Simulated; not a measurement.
The numbers below are computed, except where a source is named.
Neutral oganesson inside a hard spherical wall (all orbitals vanish at R), configuration held at [Rn] 5f14 6d10 7s2 7p6 and not refilled when levels cross. Code: a radial shooting solver on a logarithmic mesh with Libxc functionals. Model: scalar-relativistic Kohn-Sham, LDA (Slater exchange, Perdew-Wang correlation), spin-polarised, spherical densities, point nucleus. Eigenvalues in eV for spin up, with the zero of energy where the potential of the charges vanishes at infinity; a dash marks a level that is unbound or too diffuse for the functional's potential to be trusted. A positive occupied level is held by the wall or, in an anion where self-interaction has pushed it up, behind a barrier. The pressure on the wall is -dE/dV.

R (bohr),E (hartree),kinetic (hartree),e(6p),e(6d),e(7s),e(7p),"e(7d, empty)","e(6f, empty)",pressure (GPa)
free,-54465.2360,79085.064,-112.00,-36.131,-28.877,-7.288,-,-,0
20,-54465.2360,79085.069,-112.00,-36.131,-28.877,-7.288,0.766,1.554,< 0.0001
12,-54465.2360,79085.068,-112.00,-36.131,-28.876,-7.287,1.280,3.534,0.000160
10,-54465.2359,79085.067,-111.99,-36.121,-28.867,-7.280,1.652,4.596,0.00433
8,-54465.2337,79085.088,-111.88,-36.013,-28.766,-7.190,2.518,6.239,0.122
6,-54465.1949,79085.372,-110.87,-35.038,-27.873,-6.348,5.370,9.299,3.81
5,-54465.0628,79086.153,-108.89,-33.140,-26.177,-4.534,9.572,12.538,23.5
3.5,-54463.5186,79093.728,-98.639,-23.658,-17.508,7.559,32.204,26.182,544
2.5,-54454.2433,79134.653,-71.668,1.726,11.656,53.581,102.99,62.184,8630
2,-54431.1658,79225.452,-34.904,42.061,69.726,141.07,218.07,118.84,48500

Cost: 10 timed runs behind this took 0.54 to 0.61 s of wall time each (median 0.56 s), on one thread (processor not recorded).
